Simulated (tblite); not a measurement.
Compound: C₅H₇O₃ (doublet state).
Geometry (GFN2-xTB, Å), atoms numbered from 1 in this order:
```xyz
15
C5H7O3 angstrom
C      2.219    0.193    0.454
O      1.003   -0.524    0.486
C      0.215   -0.379   -0.672
C     -0.904   -1.360   -0.611
O     -1.965   -1.081    0.174
C     -2.146    0.219    0.497
C     -1.352    1.193    0.030
O     -0.272    0.952   -0.774
H      2.043    1.267    0.349
H      2.713   -0.009    1.402
H      2.849   -0.152   -0.374
H      0.834   -0.533   -1.571
H     -0.740   -2.406   -0.779
H     -2.994    0.391    1.135
H     -1.507    2.238    0.232
```

Computed with GFN2-xTB (tblite): harmonic, unscaled wavenumbers at the GFN2-xTB geometry, gas phase. Against measured fundamentals such values can be off by several per cent, at times by over 20. One conformer, not necessarily the lowest. Open shells enter through the occupations alone, without spin polarisation, and single modes of such species can be off by tens of per cent.

Harmonic wavenumbers (cm⁻¹): 80.0, 117.7, 155.0, 204.0, 308.8, 347.7, 448.5, 495.9, 500.2, 581.1, 661.3, 751.5, 779.1, 882.5, 921.7, 947.9, 997.9, 1014.1, 1050.8, 1069.4, 1131.6, 1148.5, 1169.4, 1211.4, 1261.1, 1293.1, 1305.7, 1338.0, 1393.4, 1460.0, 1480.6, 1615.9, 2856.8, 2918.9, 2952.4, 3031.5, 3120.5, 3139.1, 3151.4.

A = 4004, B = 1802, C = 1505 MHz; mass 115.040 u (most abundant isotopes); point group C1, symmetry number 1; spin multiplicity 2.

What is the zero-point energy?

Half the sum of the wavenumbers: 24647 cm⁻¹ = 294.85 kJ/mol.

What is S at 273.15 K and 1 bar for an ideal gas of classical rigid rotors and harmonic oscillators?

Translation 166.22, rotation 115.15, vibration 70.71, spin (R ln 2) 5.76: S = 357.8 J/(mol K).

And Cp and H(273.15 K) − H(0)?

Cp = 119.54 J/(mol K), of which vibrations give 86.28 (their classical limit is 39 R = 324.3); H(273.15 K) − H(0) = 20.10 kJ/mol without the zero-point energy, 11.01 from vibrations.

What must be added to the electronic energy to get the Gibbs energy at 273.15 K and 1 bar?

ZPE + [H(273.15 K) − H(0)] − T·S = 294.85 + 20.10 − 97.74 = 217.21 kJ/mol.

Blend soft modes into free rotors: weight 1/[1 + (100 cm⁻¹/ν̃)⁴] for the oscillator and the rest for a rotor with moment μB/(μ + B), μ = h/(8π²ν), B = 10⁻⁴⁴ kg m². What vibrational entropy results?

68.03 J/(mol K) in place of 70.71, which changes −T·S at 273.15 K by +0.73 kJ/mol.

Hindered rotation and anharmonicity are outside this model. Other conformers, if any are populated, would add a mixing term that is left out. The structure is chiral; the term R ln 2 for an equal mix with its mirror image is left out.

Time: 0.35 s of wall time. Hardware: Arm Neoverse V2, one thread, on a shared host. This covers the Hessian and the dipole derivatives.
